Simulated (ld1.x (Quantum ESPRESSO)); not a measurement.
**PBE ultrasoft dataset for Co (Z = 27), scalar-relativistic all-electron reference.**

The input file (ld1.x (Quantum ESPRESSO) 7.5):

```
&input
   title='Co', zed=27., rel=1, dft='PBE', iswitch=3,
   config='[Ar] 3d7 4s2 4p0',
   nld=3, rlderiv=1.30, eminld=-10.0, emaxld=5.0, deld=0.04
 /
 &inputp
   pseudotype=3, tm=.true., lloc=-1, rcloc=0.75,
   nlcc=.true., new_core_ps=.true., rcore=0.35,
   which_augfun='PSQ', rmatch_augfun_nc=.true.,
   file_pseudopw='Co.UPF', file_wfcaegen='ae.wfc', file_wfcncgen='nc.wfc', file_beta='beta', file_chi='chi', file_wfcusgen='us.wfc'
 /
6
3S  1  0   2.00   0.00  1.05  1.15  0.0
4S  2  0   2.00   0.00  1.05  1.15  0.0
3P  2  1   6.00   0.00  1.15  1.20  0.0
4P  3  1   0.00   0.00  1.15  1.20  0.0
3D  3  2   7.00   0.00  0.60  0.75  0.0
3D  3  2   0.00  -0.15  0.60  0.75  0.0
 &test
   configts(1)='3s2 3p6 3d7 4s2 4p0'
 /
```

Command:

```bash
ld1.x < Co.in > Co.out
```

Resulting log (shortened: banner, matrices, multipoles, cross overlaps and the repeated all-electron block are left out):

```
Program LD1 v.7.5
     --------------------------- All-electron run ----------------------------

     Co
     scalar relativistic calculation

     atomic number is 27.00
     dft =PBE   lsd =0 sic =0 latt =0  beta=0.20 tr2=1.0E-14
     Exchange-correlation= PBE
                           (   1   4   3   4   0   0   0)
     mesh =1193 r(mesh) =  99.89935 a.u. xmin = -7.00 dx = 0.01250
     1 Ry =  13.60569312 eV, c = 137.03599908

     n l     nl                  e(Ry)          e(Ha)          e(eV)
     1 0     1S 1( 2.00)      -558.0826      -279.0413     -7593.1006
     2 0     2S 1( 2.00)       -66.0755       -33.0378      -899.0036
     2 1     2P 1( 6.00)       -56.5897       -28.2948      -769.9416
     3 0     3S 1( 2.00)        -7.5266        -3.7633      -102.4044
     3 1     3P 1( 6.00)        -4.8242        -2.4121       -65.6364
     3 2     3D 1( 7.00)        -0.6030        -0.3015        -8.2040
     4 0     4S 1( 2.00)        -0.4020        -0.2010        -5.4697
     4 1     4P 1( 0.00)        -0.0938        -0.0469        -1.2766

     final scf error:  8.6E-15 reached in  32 iterations

     Etot =   -2786.294851 Ry,   -1393.147426 Ha,  -37909.472698 eV

     Ekin =    2822.267919 Ry,    1411.133959 Ha,   38398.911213 eV
     Encl =   -6674.713191 Ry,   -3337.356595 Ha,  -90814.099355 eV
     Eh   =    1184.776043 Ry,     592.388022 Ha,   16119.699266 eV
     Exc  =    -118.625623 Ry,     -59.312811 Ha,   -1613.983821 eV

     normalization and overlap integrals

     s(1S/1S) =  1.000000  <r> =   0.0562  <r2> =    0.0042  r(max) =   0.0366
     s(2S/2S) =  1.000000  <r> =   0.2555  <r2> =    0.0770  r(max) =   0.2131
     s(2P/2P) =  1.000000  <r> =   0.2250  <r2> =    0.0622  r(max) =   0.1723
     s(3S/3S) =  1.000000  <r> =   0.7736  <r2> =    0.6913  r(max) =   0.6648
     s(3P/3P) =  1.000000  <r> =   0.8160  <r2> =    0.7864  r(max) =   0.6816
     s(3D/3D) =  1.000000  <r> =   1.0711  <r2> =    1.5569  r(max) =   0.6648
     s(4S/4S) =  1.000000  <r> =   2.8937  <r2> =    9.7888  r(max) =   2.3202
     s(4P/4P) =  1.000000  <r> =   4.4224  <r2> =   23.7598  r(max) =   3.2517

     ------------------------ End of All-electron run ------------------------

     --------------------- Generating US pseudopotential ---------------------

      Generating local potential from pseudized AE potential:
      Matching radius rcloc =   0.7500

      Local pseudo, rcloc= 0.744 Estimated cut-off energy=    44.41 Ry

      Computing core charge for nlcc:

       r > 0.35 : true rho core
      Core charge pseudized with two Bessel functions
      Integrated core pseudo-charge :   7.60
      Wfc-us  3S rcutus= 1.138  Estimated cut-off energy=    40.59 Ry
      Wfc-us  4S rcutus= 1.138  Estimated cut-off energy=    79.13 Ry
      Wfc-us  3P rcutus= 1.196  Estimated cut-off energy=    57.80 Ry
      Wfc-us  4P rcutus= 1.196  Estimated cut-off energy=   102.20 Ry
      Wfc-us  3D rcutus= 0.744  Estimated cut-off energy=   201.66 Ry
      Wfc-us  3D rcutus= 0.744  Estimated cut-off energy=   202.77 Ry

     Q pseudized with Bessel functions
     Expected ecutrho=    1475.4979 due to l1=  2   l2=  2

     ------------------- End of pseudopotential generation -------------------

     Computing logarithmic derivative in   1.29749
     Computing logarithmic derivative in   1.29749
     Computing the partial wave expansion
     R is outside the sphere for l=    0 j= 0.00
     R is outside the sphere for l=    0 j= 0.00
     R is outside the sphere for l=    1 j= 0.00
     R is outside the sphere for l=    1 j= 0.00
     R is outside the sphere for l=    2 j= 0.00
     R is outside the sphere for l=    2 j= 0.00

     ---------------------- Testing the pseudopotential ----------------------

     Co
     scalar relativistic calculation

     atomic number is 27.00   valence charge is 17.00
     dft =PBE   lsd =0 sic =0 latt =0  beta=0.20 tr2=1.0E-14
     mesh =1193 r(mesh) =  99.89935 xmin = -7.00 dx = 0.01250

     n l     nl             e AE (Ry)        e PS (Ry)    De AE-PS (Ry)
     1 0     3S   1( 2.00)       -7.52658       -7.52651       -0.00007
     2 1     3P   1( 6.00)       -4.82419       -4.82413       -0.00006
     3 2     3D   1( 7.00)       -0.60298       -0.60288       -0.00010
     2 0     4S   1( 2.00)       -0.40202       -0.40200       -0.00002
     3 1     4P   1( 0.00)       -0.09383       -0.09382       -0.00001

     eps = 8.0E-15  iter = 10

     Etot =   -2786.294851 Ry,   -1393.147426 Ha,  -37909.472698 eV
     Etotps =  -337.352039 Ry,    -168.676019 Ha,   -4589.908315 eV

     Ekin =     146.796107 Ry,      73.398053 Ha,    1997.262782 eV
     Encl =    -717.153721 Ry,    -358.576860 Ha,   -9757.373446 eV
     Ehrt =     253.821468 Ry,     126.910734 Ha,    3453.416999 eV
     Ecxc =     -77.332943 Ry,     -38.666472 Ha,   -1052.168292 eV
     (Ecc =     -42.248773 Ry,     -21.124387 Ha,    -574.823845 eV)
     Epseu=      56.517050 Ry,      28.258525 Ha,     768.953642 eV

     ---------------------- End of pseudopotential test ----------------------
```

The ghost test of this file was not conclusive. Its overlap operator is not positive definite in a basis up to 400 Ry (lowest eigenvalue p -0.10), so the file is unfit for use: the generalised eigenproblem breaks down once the basis is large enough, and its test numbers describe a broken file.

Generation and configuration tests took about 1.5 s on one core of a shared server CPU.

Transferability test of the new file with ld1.x, input:

```
&input
   title='Co', zed=27., rel=1, dft='PBE', iswitch=2,
   config='[Ar] 3d7 4s2 4p0'
 /
 &test
   file_pseudo='Co.UPF', nconf=8,
   configts(1)='3s2 3p6 3d7 4s2 4p0',
   configts(2)='3s2 3p6 3d7 4s1 4p0',
   configts(3)='3s2 3p6 3d7 4s0 4p0',
   configts(4)='3s2 3p6 3d6 4s0 4p0',
   configts(5)='3s1 3p6 3d7 4s2 4p0',
   configts(6)='3s2 3p5 3d7 4s2 4p0',
   configts(7)='3s2 3p6 3d6 4s2 4p0',
   configts(8)='3s2 3p6 3d8 4s0 4p0'
 /
```

```bash
ld1.x < Co.test.in > Co.test.out
```

Pseudopotential blocks of its output, shortened (energy terms left out):

```
     ---------------------- Testing the pseudopotential ----------------------

     n l     nl             e AE (Ry)        e PS (Ry)    De AE-PS (Ry)
     1 0     3S   1( 2.00)       -7.52658       -7.52651       -0.00007
     2 1     3P   1( 6.00)       -4.82419       -4.82413       -0.00006
     3 2     3D   1( 7.00)       -0.60298       -0.60288       -0.00010
     2 0     4S   1( 2.00)       -0.40202       -0.40200       -0.00002
     3 1     4P   1( 0.00)       -0.09383       -0.09382       -0.00001

     eps = 8.0E-15  iter = 10

     Etot =   -2786.294851 Ry,   -1393.147426 Ha,  -37909.472698 eV
     Etotps =  -337.352039 Ry,    -168.676019 Ha,   -4589.908315 eV

     ---------------------- End of pseudopotential test ----------------------

          ---------------------- Testing the pseudopotential ----------------------

     n l     nl             e AE (Ry)        e PS (Ry)    De AE-PS (Ry)
     1 0     3S   1( 2.00)       -8.17488       -8.17444       -0.00044
     2 1     3P   1( 6.00)       -5.47350       -5.47285       -0.00065
     3 2     3D   1( 7.00)       -1.24646       -1.24600       -0.00046
     2 0     4S   1( 1.00)       -0.93803       -0.93800       -0.00003
     3 1     4P   1( 0.00)       -0.54886       -0.54893        0.00007

     eps = 8.3E-15  iter = 12

     Etot =   -2785.631149 Ry,   -1392.815574 Ha,  -37900.442564 eV
     Etotps =  -336.688306 Ry,    -168.344153 Ha,   -4580.877765 eV
     dEtot_ae =       0.663703 Ry
     dEtot_ps =       0.663733 Ry,   Delta E=      -0.000031 Ry

     ---------------------- End of pseudopotential test ----------------------

          ---------------------- Testing the pseudopotential ----------------------

     n l     nl             e AE (Ry)        e PS (Ry)    De AE-PS (Ry)
     1 0     3S   1( 2.00)       -8.92863       -8.92769       -0.00094
     2 1     3P   1( 6.00)       -6.22769       -6.22623       -0.00146
     3 2     3D   1( 7.00)       -1.98916       -1.98836       -0.00080
     2 0     4S   1( 0.00)       -1.53869       -1.53853       -0.00017
     3 1     4P   1( 0.00)       -1.07841       -1.07856        0.00015

     eps = 2.8E-15  iter = 13

     Etot =   -2784.397424 Ry,   -1392.198712 Ha,  -37883.656885 eV
     Etotps =  -335.454581 Ry,    -167.727291 Ha,   -4564.092088 eV
     dEtot_ae =       1.897427 Ry
     dEtot_ps =       1.897458 Ry,   Delta E=      -0.000030 Ry

     ---------------------- End of pseudopotential test ----------------------

          ---------------------- Testing the pseudopotential ----------------------

     n l     nl             e AE (Ry)        e PS (Ry)    De AE-PS (Ry)
     1 0     3S   1( 2.00)      -10.34477      -10.35280        0.00804  !
     2 1     3P   1( 6.00)       -7.62638       -7.63499        0.00860  !
     3 2     3D   1( 6.00)       -3.31966       -3.33082        0.01115  !
     2 0     4S   1( 0.00)       -2.38146       -2.38264        0.00118
     3 1     4P   1( 0.00)       -1.82341       -1.82171       -0.00171

     eps = 8.5E-15  iter = 17

     Etot =   -2781.761040 Ry,   -1390.880520 Ha,  -37847.787048 eV
     Etotps =  -332.813714 Ry,    -166.406857 Ha,   -4528.161259 eV
     dEtot_ae =       4.533812 Ry
     dEtot_ps =       4.538325 Ry,   Delta E=      -0.004513 Ry

     ---------------------- End of pseudopotential test ----------------------

          ---------------------- Testing the pseudopotential ----------------------

     n l     nl             e AE (Ry)        e PS (Ry)    De AE-PS (Ry)
     1 0     3S   1( 1.00)       -8.76660       -8.77015        0.00355
     2 1     3P   1( 6.00)       -6.04828       -6.05077        0.00249
     3 2     3D   1( 7.00)       -1.74990       -1.75413        0.00423
     2 0     4S   1( 2.00)       -1.07571       -1.07565       -0.00007
     3 1     4P   1( 0.00)       -0.63798       -0.63712       -0.00086

     eps = 8.2E-15  iter = 16

     Etot =   -2778.173056 Ry,   -1389.086528 Ha,  -37798.970037 eV
     Etotps =  -329.227268 Ry,    -164.613634 Ha,   -4479.365177 eV
     dEtot_ae =       8.121796 Ry
     dEtot_ps =       8.124771 Ry,   Delta E=      -0.002975 Ry

     ---------------------- End of pseudopotential test ----------------------

          ---------------------- Testing the pseudopotential ----------------------

     n l     nl             e AE (Ry)        e PS (Ry)    De AE-PS (Ry)
     1 0     3S   1( 2.00)       -8.74905       -8.75138        0.00232
     2 1     3P   1( 5.00)       -6.03170       -6.03285        0.00116
     3 2     3D   1( 7.00)       -1.73413       -1.73928        0.00515  !
     2 0     4S   1( 2.00)       -1.07563       -1.07540       -0.00023
     3 1     4P   1( 0.00)       -0.63820       -0.63725       -0.00095

     eps = 4.2E-15  iter = 16

     Etot =   -2780.891001 Ry,   -1390.445501 Ha,  -37835.949570 eV
     Etotps =  -331.946205 Ry,    -165.973103 Ha,   -4516.358203 eV
     dEtot_ae =       5.403850 Ry
     dEtot_ps =       5.405834 Ry,   Delta E=      -0.001983 Ry

     ---------------------- End of pseudopotential test ----------------------

          ---------------------- Testing the pseudopotential ----------------------

     n l     nl             e AE (Ry)        e PS (Ry)    De AE-PS (Ry)
     1 0     3S   1( 2.00)       -8.67294       -8.67763        0.00469
     2 1     3P   1( 6.00)       -5.95660       -5.96232        0.00572  !
     3 2     3D   1( 6.00)       -1.67487       -1.68176        0.00688  !
     2 0     4S   1( 2.00)       -1.06776       -1.06793        0.00017
     3 1     4P   1( 0.00)       -0.63474       -0.63363       -0.00112

     eps = 5.3E-15  iter = 19

     Etot =   -2785.179005 Ry,   -1392.589502 Ha,  -37894.290832 eV
     Etotps =  -336.233199 Ry,    -168.116600 Ha,   -4574.685727 eV
     dEtot_ae =       1.115847 Ry
     dEtot_ps =       1.118840 Ry,   Delta E=      -0.002993 Ry

     ---------------------- End of pseudopotential test ----------------------

          ---------------------- Testing the pseudopotential ----------------------

     n l     nl             e AE (Ry)        e PS (Ry)    De AE-PS (Ry)
     1 0     3S   1( 2.00)       -7.76267       -7.76225       -0.00042
     2 1     3P   1( 6.00)       -5.07277       -5.07095       -0.00182
     3 2     3D   1( 8.00)       -0.89978       -0.89736       -0.00242
     2 0     4S   1( 0.00)       -0.82023       -0.82103        0.00080
     3 1     4P   1( 0.00)       -0.46842       -0.46950        0.00108

     eps = 6.1E-15  iter = 18

     Etot =   -2785.819239 Ry,   -1392.909620 Ha,  -37903.001666 eV
     Etotps =  -336.874382 Ry,    -168.437191 Ha,   -4583.409458 eV
     dEtot_ae =       0.475612 Ry
     dEtot_ps =       0.477657 Ry,   Delta E=      -0.002045 Ry

     ---------------------- End of pseudopotential test ----------------------
```
